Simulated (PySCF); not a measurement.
# How methods differ on the ionisation energy of Cm⁶⁵⁺

Cm⁶⁵⁺ [Ar] 3d10 4s2 4p1 (2P) → Cm⁶⁶⁺ [Ar] 3d10 4s2 (1S), as a difference of total energies. Computed with PySCF 2.14 in an uncontracted even-tempered set (18 s from 10 bohr⁻², ratio 2.5; 14 p from 14 bohr⁻², ratio 2.5; 7 d from 24 bohr⁻², ratio 2.5; 4 f from 63 bohr⁻², ratio 2.7; 4 g from 95 bohr⁻², ratio 2.7), with scalar relativity by spin-free X2C-1e. Correlated levels: outer shells: [Ne] frozen; virtual orbitals above 40 to 60 times the deepest correlated orbital energy dropped. The calculations carry no spin-orbit coupling.

```csv
method,ionisation energy (eV)
UHF,4594.2
LDA,4597.7
PBE,4597.2
PBE0,4596.8
r2SCAN,4596.5
BP86,4597.5
revPBE,4596.7
MP2 (outer shells),4595.4
SCS-MP2 (outer shells),4595.3
```

A first-order spin-orbit estimate (lowest level to lowest level, LS coupling) adds 229.7 eV.

Breit and QED terms and the two-electron picture change are absent.

First order in ζ underestimates the shift of j = l − 1/2 levels at high Z.

For comparison: 4880 ± 30 eV (theoretical estimate listed by NIST; NIST Atomic Spectra Database, ionization energies).
